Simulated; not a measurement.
Values are calculated unless marked as measured or tabulated.
Question: Mean orbital radii <r> (bohr) of the plutonium ion Pu+, [Rn] 5f6 7s1, of relativity; Dirac values are averaged over j with weights 2j + 1. Spin-unpolarised spherical Kohn-Sham, BLYP, point nucleus unless stated (finite: rms radius 5.8948 fm), a radial shooting solver on a logarithmic mesh with Libxc functionals. A level marked "c x" has the speed of light scaled by that factor and shares open shells by 2j + 1; other Dirac levels either fill j = l - 1/2 first or share by 2j + 1.

shell       non-rel.
4p            0.3545
4d            0.3499
4f            0.3350
5s            0.7303
5p            0.7603
5d            0.8429
6s             1.657
6p             1.878
5f             1.252
6d (empty)     2.938
7s             4.344
7p (empty)     5.309

Give the values at the level "Dirac, c x 3".

Answer: 
shell       Dirac, c x 3  change of magnitude (%)
4p                0.3521                    -0.67
4d                0.3494                    -0.13
4f                0.3356                    +0.16
5s                0.7213                    -1.24
5p                0.7558                    -0.60
5d                0.8429                    -0.01
6s                 1.633                    -1.41
6p                 1.867                    -0.59
5f                 1.266                    +1.11
6d (empty)         2.958                    +0.69
7s                 4.293                    -1.17
7p (empty)         5.293                    -0.30

Time and hardware: of two timed runs behind this, the shorter took 0.17 s of wall time and the longer 0.26 s, on one thread (processor not recorded).
